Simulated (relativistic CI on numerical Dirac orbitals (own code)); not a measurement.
## Bk²⁺ (5f9) in a crystal field

Calculated by Dirac-Coulomb-Breit CI, separate exchange-only KLI orbitals for each configuration, a model potential for QED, valence Slater integrals scaled by 0.8, one configuration in a parametric crystal field (own radial code).

Field parameters in Wybourne normalisation. The field is a parameter set, without covalency.

S and J are read from ⟨S²⟩ = S(S + 1) and ⟨J²⟩ = J(J + 1) of each level; they are not fictitious spins.

D4h, B20 = -1160, B40 = 2830, B44 = -420, B60 = -840, B64 = 1140 cm⁻¹, the lowest 16 levels:

| E (cm⁻¹) | Degeneracy | Irrep | S | J |
| --- | --- | --- | --- | --- |
| 0.0 | 2 | Γ6 | 2.23 | 7.49 |
| 62.4 | 2 | Γ7 | 2.23 | 7.49 |
| 189 | 2 | Γ7 | 2.23 | 7.49 |
| 335 | 2 | Γ6 | 2.23 | 7.49 |
| 474 | 2 | Γ6 | 2.22 | 7.49 |
| 606 | 2 | Γ6 | 2.23 | 7.49 |
| 793 | 2 | Γ7 | 2.22 | 7.49 |
| 798 | 2 | Γ7 | 2.22 | 7.50 |
| 6280 | 2 | Γ6 | 1.98 | 5.03 |
| 6401 | 2 | Γ7 | 2.24 | 5.97 |
| 6434 | 2 | Γ7 | 2.25 | 6.00 |
| 6473 | 2 | Γ6 | 2.13 | 5.59 |
| 6517 | 2 | Γ6 | 2.15 | 5.67 |
| 6731 | 2 | Γ7 | 2.06 | 5.34 |
| 6748 | 2 | Γ7 | 2.20 | 5.79 |
| 6773 | 2 | Γ6 | 2.13 | 5.59 |

Principal g values of the ground doublet: 1.34, 10.27, 10.27.

D3h, B20 = 40, B40 = 10, B60 = 220, B66 = 330 cm⁻¹, the lowest 10 levels:

| E (cm⁻¹) | Degeneracy | S | J |
| --- | --- | --- | --- |
| 0.0 | 2 | 2.23 | 7.50 |
| 11.6 | 2 | 2.23 | 7.50 |
| 11.7 | 2 | 2.23 | 7.50 |
| 16.9 | 2 | 2.23 | 7.50 |
| 20.0 | 2 | 2.23 | 7.50 |
| 36.9 | 2 | 2.23 | 7.50 |
| 48.4 | 2 | 2.23 | 7.50 |
| 56.0 | 2 | 2.22 | 7.50 |
| 6399 | 2 | 1.94 | 4.88 |
| 6403 | 2 | 1.88 | 4.67 |

Principal g values of the ground doublet: 6.52, 6.52, 8.68.

The next free-ion level lies 6427 cm⁻¹ above the lowest; the field splits the ground level into components whose J stays near 15/2 as long as their spread is small against that gap.

Levels of this model without a field, named by their leading LS term (the scale mimics covalency, so terms lie below those of the real free ion): ⁶H°15/2 0, ⁴F°9/2 6427, ⁶F°11/2 6427, ⁶H°13/2 6498, ⁶H°11/2 9932, ⁶H°9/2 11030, ⁴D°3/2 11488, ⁶F°7/2 11802 cm⁻¹.
